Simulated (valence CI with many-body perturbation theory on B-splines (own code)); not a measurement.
## Energy levels of Rn²¹⁺

Calculated by valence CI with perturbative core correlation (CI+MBPT): five valence electrons over a frozen Dirac-Fock core [Kr] 4d10 4f14, radial functions for each j: 9 s, 9 p, 8 d, 6 f, 3 g, 1 h, with the one-electron correlation potential Σ1 (screened to all orders), the two-electron term Σ2, the three-electron term Σ3, Breit, model QED; selected single and double excitations, second order for the rest, scaled by the run's own slope (own B-spline code, finite nucleus).

No measured spectrum was set against this ion. As an estimate, levels hold to about 250 cm⁻¹ or 0.2 % of their energy and the worst to 1 %, as in measured heavy ions of charge 2 to 7; those with d or f electrons hold less well. The list stops below the first excitations out of the core.

Levels 1 to 6 of 6, with energies above the lowest level, (5s^2 5p1/2^2 5p3/2) J=3/2. "Leading %" is the weight of the configuration and term that name the level; weights of strongly mixed levels are sums over their largest components and can fall short, so below about 35 % the name and the second component can differ from the true leading terms, or belong to a minority configuration. In the jj column 3d3/2^4 stands for four electrons in 3d with j = 3/2. Lifetimes count E1, E2, E3, M1 and M2 decay at the calculated energies, and are blank where another channel may lead or the interval is too uncertain; long ones can be off by a factor of two.

```
No.  Configuration  Term    J  E (eV)  Leading %    Second component                 Leading jj  Lifetime
  1        5s2 5p3   2P°  3/2   0.000         46    27 % 5s2 5p3 4S°  5s^2 5p1/2^2 5p3/2 (99 %)          
  2        5s2 5p3   4S°  3/2  38.430         54    45 % 5s2 5p3 2D°  5s^2 5p1/2 5p3/2^2 (99 %)   1.73 μs
  3        5s2 5p3   2D°  5/2  41.291         99                      5s^2 5p1/2 5p3/2^2 (99 %)   6.82 μs
  4        5s2 5p3   2P°  1/2  44.914         99                      5s^2 5p1/2 5p3/2^2 (99 %)   2.33 μs
  5        5s2 5p3   2P°  3/2  83.909         53    28 % 5s2 5p3 2D°        5s^2 5p3/2^3 (98 %)    816 ns
  6     5s2 5p2 5d    2D  3/2  84.056         36  34 % 5s2 5p2 5d 4F  5s^2 5p1/2^2 5d3/2 (95 %)    201 ps
```

The ionisation energy to 5s2 5p2 3P_0 of the next ion comes out as 559.99 eV (NIST: 580 ± 30 eV (theoretical)). All 6 levels together are meant to be complete up to 89.711 eV.

Run time: the run behind this took 84 s of wall time on one thread of Arm Neoverse V2. The host was shared with other jobs.
